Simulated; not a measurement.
The numbers below are computed, except where a source is named.
Pa2+, 89 electrons, occupied as [Rn] 5f2.5 6d0.5 (fractional occupations, a model configuration). Level of theory: Dirac Kohn-Sham, BLYP, spin-unpolarised, spherical densities, finite nucleus; open shells are shared between the two j in proportion to 2j + 1; Fermi nuclear charge, rms radius 5.6995 fm (a radial shooting solver on a logarithmic mesh with Libxc functionals).

Spin-orbit splittings of the eigenvalues, e(l+1/2) - e(l-1/2), with zeta = 2 splitting/(2l+1) and mean radii in bohr:

| shell | occ. | splitting (eV) | zeta (eV) | <r> j=l-1/2 | <r> j=l+1/2 |
|---|---|---|---|---|---|
| 2p | 6 | 3626 | 2417 | 0.04660 | 0.05669 |
| 3p | 6 | ? | ? | 0.1406 | 0.1588 |
| 3d | 10 | 170.0 | 68.01 | 0.1370 | 0.1424 |
| 4p | 6 | 215.9 | 143.9 | 0.3242 | 0.3605 |
| 4d | 10 | 39.84 | 15.93 | 0.3579 | 0.3689 |
| 4f | 14 | 10.27 | 2.934 | 0.3597 | 0.3652 |
| 5p | 6 | 50.26 | 33.51 | 0.7117 | 0.7913 |
| 5d | 10 | 7.391 | 2.956 | 0.8928 | 0.9216 |
| 5f | 2.5 | 0.6824 | 0.1950 | 1.582 | 1.633 |
| 6p | 6 | 8.051 | 5.367 | 1.704 | 1.938 |
| 6d | 0.5 | 0.5868 | 0.2347 | 2.833 | 2.942 |

Estimate the 3p splitting.

Answer. 832.9 eV (zeta = 555.3 eV).

Timing: the calculation behind this took 0.28 s on one thread (processor not recorded).
